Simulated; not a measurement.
He II, 1 electrons, occupied as 1s0.75 2p0.25 (fractional occupations, a model configuration). Method: non-relativistic Kohn-Sham, MS2 meta-GGA, spin-polarised, spherical densities, point nucleus; open shells are filled with parallel spins first; meta-GGA in the generalised Kohn-Sham scheme; computed with a radial shooting solver on a logarithmic mesh with Libxc functionals.

X-ray form factor f0, the Fourier transform of the density (f0(0) = 1):

sin(theta)/lambda (1/angstrom)  f0 (electrons)
0.05                                     0.941
0.1                                      0.819
0.15                                     0.708
0.2                                      0.623
0.25                                     0.552
0.3                                      0.487
0.4                                      0.368
0.5                                      0.271
0.6                                      0.196
0.8                                      0.103
1                                        0.056
1.25                                     0.028
1.5                                      0.015
2                                        0.006

The calculation behind this needed 0.06 s (wall time) on one thread of AMD EPYC 7R43. The host was shared with other jobs.
